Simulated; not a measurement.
`[CH3][GeH]([F])[N]=C=O` → `[CH3][Ge][F]` + `N=C=O` at 298.15 K and 1 bar (germylene formation by 1,1-elimination).

Calculated with an electronic-structure code (gas phase, PBE0-D4/def2-TZVP geometries, no zero-point term in ΔE). CCSD(T)/CBS is the MP2 limit (def2-TZVPP, def2-QZVPP) plus CCSD(T) − MP2 in def2-TZVPP, frozen cores. This one scheme is used for every species. For Ge outer-core shells are correlated without core-valence functions, which leaves a few kJ/mol of doubt a bond. Scalar relativity is left out up to krypton. One conformer a species, not always the lowest.

```tsv
species	CCSD(T)/CBS energy (Eh)	H − E (kJ/mol)	S (J/(mol·K))
`[CH3][GeH]([F])[N]=C=O`	-2384.36410	183.1	386.4
`[CH3][Ge][F]`	-2215.78112	111.6	300.3
`N=C=O`	-168.51995	67.5	238.3
```

H − E and S are ideal-gas, rigid-rotor, harmonic terms from PBE0-D4/def2-TZVP, for one conformer and one mirror image of each species. 1 Eh = 2625.50 kJ/mol, R = 8.31446 J/(mol·K).

Problem. By hand: ΔE, ΔH, ΔS and ΔG.

Solution. ΔE = (-2215.78112) + (-168.51995) − (-2384.36410) = 0.06303 Eh = 165.5 kJ/mol. Δ(H − E) = 111.6 + 67.5 − 183.1 = -4.0, so ΔH = 161.5 kJ/mol. ΔS = 300.3 + 238.3 − 386.4 = 152.2 J/(mol·K). ΔG = 161.5 − 298.15 × (152.2)/1000 = 116.1 kJ/mol.

Problem. By hand: the equilibrium constant, and the temperature at which ΔG would vanish if ΔH and ΔS stayed fixed.

Solution. log₁₀ K = −ΔG/(RT ln 10) = -20.3. ΔG = 0 at ΔH/ΔS = 1061 K.

The number of gas molecules changes by +1, which sets the sign of ΔS. A doubt of 5 kJ/mol in ΔE shifts log₁₀ K by 0.9 here. Other conformers and mirror images would add mixing entropy, several J/(mol·K) or more a flexible species. Modes under 60 cm⁻¹, often nearly free rotors, make the harmonic entropy too high. These are equilibria of isolated gas molecules and say nothing of rates. Largest T1 diagnostic: 0.018 (customary marks: 0.02 for closed shells, 0.045 for open ones).

Wall times of runs on species here (4 to 10 atoms): PBE0-D4/def2-TZVPP single point (3 runs), 1.1 to 3.5 s each on 2 to 4 threads; PBE0-D4/def2-TZVP relaxation (3 runs), 11 s to 2.7 min each on 2 to 4 threads; CCSD(T)/def2-TZVPP single point (3 runs), 3.2 s to 6.2 min each on 2 to 4 threads; MP2/def2-QZVPP single point (2 runs), 11 to 29 s each on 2 to 4 threads; CCSD(T)/def2-QZVPP single point, 28 s on 2 threads; PBE0-D4/def2-TZVP vibrational analysis (3 runs), 16 s to 3.3 min each on 2 to 4 threads. The processor was Arm Neoverse V2 (where recorded). Some hosts were shared with other jobs. The program was a development build.
